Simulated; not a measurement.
```yaml
crystal:
  periodic: [false, false, false]
  atoms:
    - {symbol: Zr, position_ang: [-0.001400, 0.002179, -1.051738]}
    - {symbol: C, position_ang: [0.001580, -0.002406, 1.147987]}
    - {symbol: H, position_ang: [-1.027126, 0.047877, 1.547457]}
    - {symbol: H, position_ang: [0.560863, 0.862529, 1.547273]}
    - {symbol: H, position_ang: [0.472379, -0.920042, 1.543746]}
    - {symbol: F, position_ang: [1.823752, -0.021261, -1.580659]}
    - {symbol: F, position_ang: [-0.893747, 1.596749, -1.573771]}
    - {symbol: F, position_ang: [-0.936311, -1.565635, -1.580307]}
basis:
  gaussian: {orbitals: def2-TZVP}
hamiltonian: {xc: {name: BLYP}}
```

```sh
$ dft run in.yaml --threads 4 --pin off --events-out ev --progress --plain --max-ram 3916MiB
```

It prints (some lines left out):

```
Functional definition: BLYP
1101 factors; their error is unknown
mean field evaluation 1: about -10508.8202 eV, gradient 9.9e1 eV
mean field evaluation 2: about -10397.9468 eV, gradient 2.7e2 eV
mean field evaluation 4: about -10525.2574 eV, gradient 2.7e1 eV
mean field evaluation 8: about -10526.6630 eV, gradient 4.8e-2 eV
mean field evaluation 16: about -10526.6488 eV, gradient 4.4e-5 eV
mean field -10526.64878999 eV, -386.8472078134 hartree, gradient 4.4e-5 eV, S^2 0.000000; 0 other end points of the search recorded, 0 dependent functions left out
reference -10526.64922856 eV, -386.8472239306 hartree; 24, 24 occupied and 158, 158 virtual orbitals, 1101 factors
Total energy: -10526.64922856 eV, -386.8472239306 hartree
```

Run time 1.4 s (4 threads of Arm Neoverse V2 on a shared host).

In the def2 sets Zr takes a core potential; there is no spin–orbit coupling.
